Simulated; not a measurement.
PBE against PBE0 for H6O2Si2 (SMILES O[SiH](O)[SiH3]), multiplicity 1. Each level is taken at its own relaxed geometries (where no basis is named, def2-TZVP; correlated levels with the program's default frozen cores; DFT functionals carry a dispersion term only where D3 is named).

The structure compared is the lowest at PBE0 among those that both levels reach and that pass the checks made (modes over 15 cm⁻¹, clear bonding, no singlet with degenerate open orbitals and, where defined, T1 under 0.022 for singlets or 0.03 for open shells and <S²> within 0.1 of the pure value). Its geometry at PBE0:

```xyz
10

O      0.0570    -0.8890    -1.7824
Si     0.5999     0.0439    -0.5369
O      1.6971    -0.7346     0.4140
Si    -1.1242     0.6570     0.9307
H     -0.4582    -1.6668    -1.5617
H      1.2303     1.1949    -1.2334
H      2.5407    -0.9681     0.0216
H     -2.1387     1.4752     0.2114
H     -0.6020     1.4478     2.0769
H     -1.8019    -0.5602     1.4595
```
Charge 0, spin multiplicity 1.

```tsv
quantity	PBE	PBE0	MP2	PBE − PBE0
O[SiH](O)[SiH3] (C1) above O[SiH](O)[SiH3] (C1) [another conformation, H–O–Si–Si torsions 122/178° against 52/172°] (kcal/mol)	1.3	1.1	-	+0.2
mean O–H bond (Å)	0.971	0.959	0.964	+0.012
mean O–Si bond (Å)	1.667	1.648	1.654	+0.019
mean Si–H bond (Å)	1.497	1.488	1.480	+0.009
mean Si–Si bond (Å)	2.355	2.346	2.349	+0.009
highest mode (cm⁻¹)	3752	3915	3868	-164
harmonic zero-point energy (kcal/mol)	37.72	39.05	39.65	-1.33
```

A dash: that level gave no like point that passes the checks.

Energy differences are electronic, without zero-point terms. The ab initio and DFT runs are restricted. MP2 started from a stationary point reached with PBE0/def2-TZVP. Only some starts were tried; other isomers or loose complexes may lie lower. Modes are matched by rank, not by symmetry. 

PBE0 is itself an approximate functional, so these are differences between two approximations. Differences are taken before rounding.
Bonds are judged by distance (1.2 times the sum of covalent radii, 1.32 for bridging hydrogen, 1.5 where pieces are held stiffly; atoms across a flat four-ring of two O, N, S or halogen bridges, and doubly bridged s-block atoms, are not joined).
